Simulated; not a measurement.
Geometry (Å), basis def2-TZVP:
```xyz
6

Al    -0.00121    -0.01498     1.29422
Al     0.00121     0.01498    -1.29422
H      1.34717    -0.03150     2.13754
H     -1.35119    -0.01797     2.13517
H      0.00876     1.37382    -2.12073
H     -0.00475    -1.32436    -2.15198
```

Output of a run of the program:

```
Functional definition: PBE
integrals: 0.03 GiB planned
694 factors; their error is unknown
mean field: 0.21 GiB planned
mean field evaluation 1: about -13248.4842 eV, gradient 2.0e1 eV
mean field evaluation 2: about -13249.2549 eV, gradient 1.4e1 eV
mean field evaluation 4: about -13250.1805 eV, gradient 3.3e-1 eV
mean field evaluation 8: about -13250.1725 eV, gradient 1.8e-2 eV
mean field -13250.17254565 eV, -486.9348597630 hartree, gradient 4.0e-6 eV, S^2 0.000000; 0 other end points of the search recorded, 0 dependent functions left out
the calculation of the forces begins
reference -13250.17259449 eV, -486.9348615578 hartree; 15, 15 occupied and 83, 83 virtual orbitals, 694 factors
relax step   1: F+E_penalty+E_count = -13250.17254565 eV  Δ(F+E_penalty+E_count) = +0.000e0 eV  max|allowed force component| = 1.726e-1 eV/Å  Δτ_max = 0.0000 Å  (24 SCF iters, accepted)
these checks for a lower state are left out or cut short: starts, cluster_reference, orbital_swaps, neighbouring_geometries, increment
integrals: 0.03 GiB planned
694 factors; their error is unknown
mean field: 0.21 GiB planned
mean field evaluation 16: about -13250.1862 eV, gradient 6.3e-1 eV
mean field -13250.17874101 eV, -486.9350874384 hartree, gradient 8.7e-5 eV, S^2 0.000000; 0 other end points of the search recorded, 0 dependent functions left out
the calculation of the forces begins
reference -13250.17878983 eV, -486.9350892325 hartree; 15, 15 occupied and 83, 83 virtual orbitals, 694 factors
relax step   2: F+E_penalty+E_count = -13250.17874101 eV  Δ(F+E_penalty+E_count) = -6.195e-3 eV  max|allowed force component| = 6.257e-2 eV/Å  Δτ_max = 0.0167 Å  (24 SCF iters, accepted)
these checks for a lower state are left out or cut short: starts, cluster_reference, orbital_swaps, neighbouring_geometries, increment
integrals: 0.03 GiB planned
694 factors; their error is unknown
mean field: 0.21 GiB planned
mean field -13250.17901091 eV, -486.9350973571 hartree, gradient 5.5e-6 eV, S^2 0.000000; 0 other end points of the search recorded, 0 dependent functions left out
the calculation of the forces begins
reference -13250.17905971 eV, -486.9350991503 hartree; 15, 15 occupied and 83, 83 virtual orbitals, 694 factors
relax step   3: F+E_penalty+E_count = -13250.17901091 eV  Δ(F+E_penalty+E_count) = -2.699e-4 eV  max|allowed force component| = 5.560e-3 eV/Å  Δτ_max = 0.0030 Å  (20 SCF iters, accepted)
these checks for a lower state are left out or cut short: starts, cluster_reference, orbital_swaps, neighbouring_geometries, increment
integrals: 0.03 GiB planned
694 factors; their error is unknown
mean field: 0.21 GiB planned
mean field evaluation 32: about -13250.1790 eV, gradient 2.0e-5 eV
mean field -13250.17901449 eV, -486.9350974887 hartree, gradient 2.0e-5 eV, S^2 0.000000; 0 other end points of the search recorded, 0 dependent functions left out
the calculation of the forces begins
reference -13250.17906329 eV, -486.9350992820 hartree; 15, 15 occupied and 83, 83 virtual orbitals, 694 factors
relax step   4: F+E_penalty+E_count = -13250.17901449 eV  Δ(F+E_penalty+E_count) = -3.581e-6 eV  max|allowed force component| = 6.247e-4 eV/Å  Δτ_max = 0.0010 Å  (17 SCF iters, accepted)
integrals: 0.03 GiB planned
694 factors; their error is unknown
mean field: 0.21 GiB planned
mean field -13250.17901449 eV, -486.9350974887 hartree, gradient 2.0e-5 eV, S^2 0.000000; 1 other end points of the search recorded, 0 dependent functions left out
the calculation of the forces begins
reference -13250.17906329 eV, -486.9350992820 hartree; 15, 15 occupied and 83, 83 virtual orbitals, 694 factors
Total energy: -13250.17906329 eV, -486.9350992820 hartree
Atom 0 at    -0.001218    -0.015020     1.297291 Å, force    -0.000001    -0.000007     0.000625 eV/Å
Atom 1 at     0.001218     0.015020    -1.297291 Å, force     0.000001     0.000007    -0.000625 eV/Å
Atom 2 at     1.359824    -0.031714     2.150402 Å, force     0.000126     0.000004    -0.000363 eV/Å
Atom 3 at    -1.363859    -0.018051     2.148003 Å, force    -0.000125     0.000005    -0.000363 eV/Å
Atom 4 at     0.008835     1.386634    -2.133430 Å, force     0.000000     0.000121     0.000364 eV/Å
Atom 5 at    -0.004800    -1.336868    -2.164975 Å, force    -0.000001    -0.000130     0.000362 eV/Å
Dipole moment:    -0.000000    -0.000000     0.000000 e Å
```

Q: Write an input that produces this run.

A: One answer among several that fit: 
Input:
```yaml
crystal:
  periodic: [false, false, false]
  atoms:
    - {symbol: Al, position_ang: [-0.00121496, -0.01498404, 1.29421651]}
    - {symbol: Al, position_ang: [0.00121496, 0.01498404, -1.29421651]}
    - {symbol: H, position_ang: [1.34717406, -0.03150224, 2.13754455]}
    - {symbol: H, position_ang: [-1.35118512, -0.01796590, 2.13516815]}
    - {symbol: H, position_ang: [0.00875948, 1.37382376, -2.12073067]}
    - {symbol: H, position_ang: [-0.00474843, -1.32435563, -2.15198203]}
basis:
  gaussian:
    orbitals: def2-TZVP
hamiltonian:
  xc: {name: PBE}
relax: {f_tol: 0.003, max_steps: 100}
```
